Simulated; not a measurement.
Born–Oppenheimer molecular dynamics of Ge2H6 (8 atoms, charge 0, multiplicity 1). It starts from a relaxed structure.

All numbers below come from RKS PBE/def2-SVP.

```yaml
ensemble: NVE (velocity Verlet)
time_step: 0.5 fs
steps_asked: 300
starting_velocities_drawn_for: 1000 K
seed: 347410
```

First frame:

```xyz
8
Properties=species:S:1:pos:R:3
Ge -0.017 0.000 0.006
H -0.060 -0.350 1.517
Ge 2.282 0.000 -0.805
H 2.910 -1.413 -0.663
H 2.329 0.409 -2.301
H 3.145 1.003 0.005
H -0.666 1.397 -0.191
H -0.867 -1.046 -0.763
```

Question: What does the run give?

Answer: The run went to its last step.

```
steps done                                               : 300
time covered                                             : 150 fs
mean temperature over the second half                    : 492 K
spread of the potential energy over the second half      : 13.8 meV per atom
mean potential energy of the second half above the start : 49.4 meV per atom
```

The conserved energy stayed within 0.35 meV per atom of its start (net change 0.29 meV per atom), so the integration is sound. Over the second half the temperature averaged 0.49 of the 1000 K drawn at the start: a run that starts near a minimum puts about half its kinetic energy into the potential. A run of 0.15 ps of so small a system gives no equilibrium averages.

Question: What happens to the structure?

Answer: The same pairs are bonded in the first frame and the last. Pairs count as bonded within 1.25 times the sum of covalent radii (0.12 Å more for H–H). Another seed would give other details.

Question: How do temperature and energy run in time?

Answer: 
| time (fs) | T (K) | potential energy less start (eV) | conserved less start (meV/atom) |
| --- | --- | --- | --- |
| 0 | 1000 | 0.000 | 0.00 |
| 5 | 484 | 0.402 | 0.26 |
| 10 | 285 | 0.556 | 0.19 |
| 15 | 395 | 0.471 | 0.16 |
| 20 | 494 | 0.394 | 0.27 |
| 25 | 664 | 0.262 | 0.11 |
| 30 | 310 | 0.538 | 0.31 |
| 35 | 482 | 0.404 | 0.21 |
| 40 | 719 | 0.218 | 0.09 |
| 45 | 390 | 0.475 | 0.30 |
| 50 | 453 | 0.425 | 0.10 |
| 55 | 406 | 0.462 | 0.17 |
| 60 | 586 | 0.323 | 0.20 |
| 65 | 719 | 0.218 | 0.08 |
| 70 | 327 | 0.524 | 0.30 |
| 75 | 450 | 0.428 | 0.17 |
| 80 | 533 | 0.364 | 0.16 |
| 85 | 319 | 0.531 | 0.32 |
| 90 | 521 | 0.373 | 0.13 |
| 95 | 521 | 0.374 | 0.27 |
| 100 | 723 | 0.216 | 0.15 |
| 105 | 502 | 0.387 | 0.12 |
| 110 | 150 | 0.662 | 0.32 |
| 115 | 667 | 0.259 | 0.04 |
| 120 | 624 | 0.293 | 0.16 |
| 125 | 445 | 0.432 | 0.20 |
| 130 | 439 | 0.436 | 0.12 |
| 135 | 428 | 0.446 | 0.26 |
| 140 | 662 | 0.263 | 0.16 |
| 145 | 487 | 0.399 | 0.21 |
| 150 | 315 | 0.534 | 0.29 |

The run took 12 min on 1 thread of Arm Neoverse V1 (shared host), peak memory 0.14 GiB.
